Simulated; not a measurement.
`[CH3][Ga]([F])[SiH3]` + `BC` → `B[CH2][Ga]([CH3])[F]` + SiH₄  (formal exchange of groups at a Ga–Si bond)

Isolated molecules relaxed with PBE0-D4/def2-TZVP; ΔE leaves out vibrations. CBS: MP2 limit from def2 TZ/QZ plus the TZ coupled-cluster correction, frozen cores. This one scheme is used for every species. DFT in def2-TZVPP. For Ga outer-core shells are correlated without core-valence functions, which leaves a few kJ/mol of doubt a bond. Scalar relativity is left out up to krypton. Each species was taken in one conformer, which may not be the lowest.

Task: Is it downhill or uphill in electronic energy at CCSD(T)/CBS, and by how much? (Estimate.)

Result: The calculation gave: Downhill: ΔE = -13.3 kJ/mol.

Task: What do these levels give: ωB97X-V, ωB97M-V, HF/def2-TZVPP, CCSD/def2-TZVPP, HF/def2-QZVPP, CCSD/CBS(def2)? (Best estimate.)

Result: The calculation gave: ωB97X-V -6.7, ωB97M-V -10.1, HF/def2-TZVPP -4.2, CCSD/def2-TZVPP -12.9, HF/def2-QZVPP -4.1, CCSD/CBS(def2) -10.9 kJ/mol.

Largest T1 diagnostic among the species: 0.014.

The D4 term adds −3.2 kJ/mol with B3LYP and −1.8 kJ/mol with PBE0; it sums over pairs of atoms, weighted by their polarisabilities, and B3LYP, whose exchange is more repulsive, gets the larger term. In def2-TZVPP, CCSD(T) changes the Hartree–Fock value by −11.2 kJ/mol (the triples alone add −2.4 kJ/mol) and MP2 changes it by −18.4 kJ/mol.

B3LYP here is the variant with VWN-RPA as its local correlation; programs differ in this.

Wall times of runs on species here (5 to 12 atoms): PBE0-D4/def2-TZVPP single point (4 runs), 0.45 to 3.2 s each; wB97M-V/def2-TZVPP single point (4 runs), 2.2 to 12 s each; PBE0-D4/def2-TZVP relaxation (4 runs), 2 to 68 s each; CCSD(T)/def2-TZVPP single point (4 runs), 1 s to 4.4 min each. They ran on 2 to 4 threads of Arm Neoverse V2 (where recorded). Some hosts were shared, so the times are rough. The program was a development build.
